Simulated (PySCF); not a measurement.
Isomers C$_{7}$H$_{12}$N$_{2}$:

A. `CC(C)(C)c1cn[nH]c1`
B. SMILES n1n(CC)c(C)cc1C
C. SMILES C=CN1CCC(CC)=N1
D. SMILES CCCc1cncn1C
E. `CN1C[C@H](C=C)C(C)=N1`
F. SMILES CC(C)/N=C/C#CCN

Spectrum 1. 13C{1H} NMR (computed): δ 139.2 (CH), 136.5 (C), 133.5 (CH), 32.0 (CH3), 31.6 (CH2), 30.7 (CH2), 17.2 (CH3).

Spectrum 2. 13C{1H} NMR (computed): δ 150.7 (C), 141.2 (CH), 79.7 (CH2), 47.1 (CH2), 35.7 (CH2), 27.8 (CH2), 16.2 (CH3).

Spectrum 3. 13C{1H} NMR (computed): δ 143.5 (CH), 101.7 (C), 89.3 (C), 67.0 (CH), 36.3 (CH2), 27.4 (CH3).

Spectrum 4. 13C{1H} NMR (computed): δ 150.4 (C), 141.0 (C), 111.2 (CH), 46.5 (CH2), 18.3 (CH3), 16.0 (CH3), 13.1 (CH3).

Spectrum 5. 13C{1H} NMR (computed): δ 138.9 (CH), 138.2 (C), 128.3 (CH), 34.3 (CH3), 31.3 (C).

Spectrum 6. 13C{1H} NMR (computed): δ 148.0 (CH), 144.8 (C), 120.6 (CH2), 63.2 (CH2), 60.9 (CH), 42.9 (CH3), 16.0 (CH3).

Computational details: GFN2-xTB geometry, PBE0/pcSseg-1 with gauge-including orbitals, in PySCF 2.14.0 with density-fitted response routines (rapidly exchanging positions averaged, gas phase, single conformer, non-relativistic Hamiltonian).

Scale: TMS for 13C (σref 186.93) (reference shieldings calculated alike). Shifts are as computed. Against solution values, carbons near 30 ppm lie about +3 ppm off and those near 130 ppm about +5 ppm. Of 1211 compounds with measured shifts, 218 miss one by over three times the rms of a fit or turn the order of signals round; such compounds aren't used in these exercises.

Which spectrum belongs to which compound?

Answers

1–D, 2–C, 3–F, 4–B, 5–A, 6–E.

- Spectrum 1 (D): 7 13C signals; δC 32.0 is a methyl carbon bonded to N; δC 31.6 is an sp3 CH2.
- Spectrum 2 (C): 7 13C signals; δC 141.2 is an alkene carbon bearing nitrogen; δC 79.7 is a β carbon of an enol-ether or enamine type C=C.
- Spectrum 3 (F): 6 13C signals; δC 101.7 is an alkyne carbon; δC 89.3 is an alkyne carbon.
- Spectrum 4 (B): 7 13C signals; δC 46.5 is an sp3 CH2 bonded to N; δC 18.3 is a methyl carbon.
- Spectrum 5 (A): 5 13C signals; δC 34.3 is a methyl carbon; δC 31.3 is a quaternary sp3 carbon on an aromatic ring.
- Spectrum 6 (E): 7 13C signals; δC 148.0 is an alkene CH; δC 120.6 is a terminal =CH2 carbon.

Run times: 6 timed runs behind this (PBE0/pcSseg-1 NMR shielding; inputs of 21 atoms) took 30 to 53 s of wall time each (median 42 s), on one thread of Arm Neoverse V1 or Intel Xeon 6975P-C (where recorded). Some hosts were shared, so the times are rough.
